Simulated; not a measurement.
Results at the PBE0-D4/def2-TZVP geometry: LUMO energy (B3LYP/def2-TZVPP) -1.37 eV; HOMO–LUMO gap (B3LYP/def2-TZVPP) 4.61 eV; LUMO energy (PBE0/def2-TZVPP) -1.09 eV.

Each molecule was computed in one conformer, which needn't be the lowest.

Problem. Which molecule gave them?
A. `C[N](C)[Ti]1234([CH3])([CH3])[C@@H]5[C@H]1[C@H]2[C@@]3(C)[C@@H]54`
B. `C[O][Zr]1234([Cl])([Cl])[C@@H]5[C@H]1[C@H]2[C@@]3([SiH3])[C@@H]54`
C. `CC[C@@]12[C@H]3[C@H]4[C@H]5[C@@H]1[Hf]4532([NH2])([O]C)[O]C`
D. `C[O][Ti]12345678([F])([C@H]9[C@@H]1[C@@H]2[C@@H]3[C@H]94)[C@H]1[C@@H]5[C@@H]6[C@@H]7[C@H]18`

Solution. A. The others give `C[O][Zr]1234([Cl])([Cl])[C@@H]5[C@H]1[C@H]2[C@@]3([SiH3])[C@@H]54`: -1.72, 5.70, -1.53; `C[O][Ti]12345678([F])([C@H]9[C@@H]1[C@@H]2[C@@H]3[C@H]94)[C@H]1[C@@H]5[C@@H]6[C@@H]7[C@H]18`: -1.70, 4.46, -1.43; `CC[C@@]12[C@H]3[C@H]4[C@H]5[C@@H]1[Hf]4532([NH2])([O]C)[O]C`: 0.11, 6.36, 0.34.

B3LYP here is the variant with VWN-RPA as its local correlation; programs differ in this.

Wall-clock times of runs on species here: PBE0-D4/def2-TZVP relaxation (4 runs), 22 s to 4 min each. They ran on one NVIDIA H100 GPU, with 4 to 11 threads of AMD EPYC 7R13 (where recorded). Some shared hosts and GPUs; development build.
